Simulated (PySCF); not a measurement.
Isomers of C8H12FN.

All values: PBE0/pcSseg-1 (PySCF) at GFN2-xTB geometries, gas phase, one conformer each.

(1) Rank by the highest Hirshfeld charge on any atom, highest value first.
A. `[CH2:1]=[CH:2][C@H:3]([CH3:4])[CH2:5]/[CH:6]=[C:7](\[F:8])[N:9]=[CH2:10]` with C1–C2–C3–C4 -121°, C2–C3–C5–C6 -64°, C3–C5–C6–C7 -121°, C6–C7–N9–C10 -179°
B. `[H]/[N:2]=[CH:3]\[C@@:4]12[CH2:5][CH2:6][C@@H:7]([CH2:8][C@H:9]1[F:10])[CH2:11]2` with N2–C3–C4–C5 -97°
C. `[CH3:1][CH:2]([CH3:3])[C@@H:4]1[CH2:5][C@H:6]([C:7]#[N:8])[C@H:9]1[F:10]` with C1–C2–C4–C5 -66°, C2–C4–C5–C6 -133°, C4–C5–C6–C7 131°, C5–C6–C9–F10 -131°, C2–C4–C9–C6 134°

(2) Rank by the highest IAO charge on any atom, highest value first.
A. `[CH2:1]=[CH:2][C@H:3]([CH3:4])[CH2:5]/[CH:6]=[C:7](\[F:8])[N:9]=[CH2:10]` with C1–C2–C3–C4 -121°, C2–C3–C5–C6 -64°, C3–C5–C6–C7 -121°, C6–C7–N9–C10 -179°
B. `[CH3:1][CH:2]([CH3:3])[C@@H:4]1[CH2:5][C@H:6]([C:7]#[N:8])[C@H:9]1[F:10]` with C1–C2–C4–C5 -66°, C2–C4–C5–C6 -133°, C4–C5–C6–C7 131°, C5–C6–C9–F10 -131°, C2–C4–C9–C6 134°
C. `[H]/[N:2]=[CH:3]\[C@@:4]12[CH2:5][CH2:6][C@@H:7]([CH2:8][C@H:9]1[F:10])[CH2:11]2` with N2–C3–C4–C5 -97°
D. `[CH3:1][CH2:2][C@@H:3]1[CH2:4][C@H:5]([C:6]#[N:7])[CH2:8][C@@H:9]1[F:10]` with C1–C2–C3–C4 -69°, C2–C3–C4–C5 -165°, C3–C4–C5–C6 158°, C4–C5–C8–C9 -18°, C5–C8–C9–F10 111°

Results:

(1) A (+0.110 e), B (+0.099 e), C (+0.081 e).

(2) A (+0.342 e), C (+0.246 e), B (+0.191 e), D (+0.176 e).

All values together:

| SMILES | μ (D) | HOMO (eV) | LUMO (eV) | lowest IAO charge (e) | highest IAO charge (e) | lowest Hirshfeld charge (e) | highest Hirshfeld charge (e) |
| --- | --- | --- | --- | --- | --- | --- | --- |
| [H]/N=C\[C@@]12CC[C@@H](C[C@H]1F)C2 | 3.46 | -7.21 | 0.06 | -0.432 (N) | +0.246 (H) | -0.237 (N) | +0.099 (H) |
| CC(C)[C@@H]1C[C@H](C#N)[C@H]1F | 4.15 | -8.79 | 0.54 | -0.419 (C) | +0.191 (C) | -0.231 (N) | +0.081 (C) |
| C=C[C@H]1C(F)=C(C)CN1C | 1.66 | -6.20 | 0.13 | -0.429 (C) | +0.259 (C) | -0.115 (C) | +0.071 (C) |
| CC[C@@H]1C[C@H](C#N)C[C@@H]1F | 4.73 | -9.07 | 0.52 | -0.417 (C) | +0.176 (C) | -0.235 (N) | +0.085 (C) |
| C=C[C@H](C)C/C=C(\F)N=C | 0.32 | -6.92 | -1.33 | -0.416 (C) | +0.342 (C) | -0.148 (N) | +0.110 (C) |

Conformers: `[H]/[N:2]=[CH:3]\[C@@:4]12[CH2:5][CH2:6][C@@H:7]([CH2:8][C@H:9]1[F:10])[CH2:11]2` with N2–C3–C4–C5 -97°; `[CH3:1][CH:2]([CH3:3])[C@@H:4]1[CH2:5][C@H:6]([C:7]#[N:8])[C@H:9]1[F:10]` with C1–C2–C4–C5 -66°, C2–C4–C5–C6 -133°, C4–C5–C6–C7 131°, C5–C6–C9–F10 -131°, C2–C4–C9–C6 134°; `[CH2:1]=[CH:2][C@H:3]1[C:4]([F:5])=[C:6]([CH3:7])[CH2:8][N:9]1[CH3:10]` with C1–C2–C3–C4 116°, C2–C3–C4–F5 -53°, C4–C6–C8–N9 -11°, C6–C8–N9–C10 148°, C2–C3–N9–C8 -137°; `[CH3:1][CH2:2][C@@H:3]1[CH2:4][C@H:5]([C:6]#[N:7])[CH2:8][C@@H:9]1[F:10]` with C1–C2–C3–C4 -69°, C2–C3–C4–C5 -165°, C3–C4–C5–C6 158°, C4–C5–C8–C9 -18°, C5–C8–C9–F10 111°; `[CH2:1]=[CH:2][C@H:3]([CH3:4])[CH2:5]/[CH:6]=[C:7](\[F:8])[N:9]=[CH2:10]` with C1–C2–C3–C4 -121°, C2–C3–C5–C6 -64°, C3–C5–C6–C7 -121°, C6–C7–N9–C10 -179°.

Time and hardware: 5 timed runs behind this (PBE0/pcSseg-1 NMR shielding; inputs of 22 atoms) took 43 s to 3 min of wall time each (median 51 s), on one thread of various AMD EPYC and Arm Neoverse processors (where recorded). Some hosts were shared with other jobs, which can slow a run.
